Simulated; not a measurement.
Values are calculated unless marked as measured or tabulated.
Task: Isoelectronic series with 40 electrons, all held in the configuration [Kr] 4d2 5s2, which need not be the ground one along the series. Level of theory: Dirac Kohn-Sham, PBE, spin-unpolarised, spherical densities, point nucleus; open shells are shared between the two j in proportion to 2j + 1 (a radial shooting solver on a logarithmic mesh with Libxc functionals). Total energies (hartree) and orbital eigenvalues (Ry):

ion    E (hartree)      4d5/2      4d3/2      5s1/2      4p3/2
Zr     -3598.95598   -0.26079   -0.27027   -0.32626   -2.34349
Rh5+   -4777.29123   -5.86472   -5.91256   -4.18570   -9.47699
Sn10+  -6142.70467  -15.27905  -15.39767  -10.57586  -20.37846
Cs15+   -7699.7514  -28.05843  -28.29424  -19.25985  -34.66216
Nd20+   -9454.4852  -44.08770  -44.50307  -30.20615  -52.24893
Tb25+  -11414.3389  -63.31913  -63.99483  -43.43662  -73.12048
Yb30+  -13588.3018  -85.73084  -86.76866  -59.00164  -97.28318
Re35+  -15987.2351  -111.3134  -112.8390  -76.97373  -124.7569
Hg40+  -18624.3331  -140.0646  -142.2303  -97.44719  -155.5705
At45+  -21515.7819  -171.9860  -174.9740  -120.5407  -189.7592
Th50+  -24681.7145  -207.0819  -211.1076  -146.4024  -227.3640
Am55+  -28147.6355  -245.3577  -250.6728  -175.2189  -268.4297
Db65+  -36122.9492  -331.4684  -340.2818  -242.7400  -361.1383
Ds70+  -40738.2417  -379.3065  -390.4197  -282.1752  -412.8794
Mc75+  -45883.2204  -430.3242  -444.1701  -326.1284  -468.2701

Estimate the row of Fm60+.

Result: E (hartree) -31946.6287; 4d5/2 -286.8187; 4d3/2 -293.7151; 5s1/2 -207.2278; 4p3/2 -313.0046.

Timing: 16 timed runs behind this needed 0.17 to 0.19 s of wall time each (median 0.18 s), on one thread (processor not recorded).
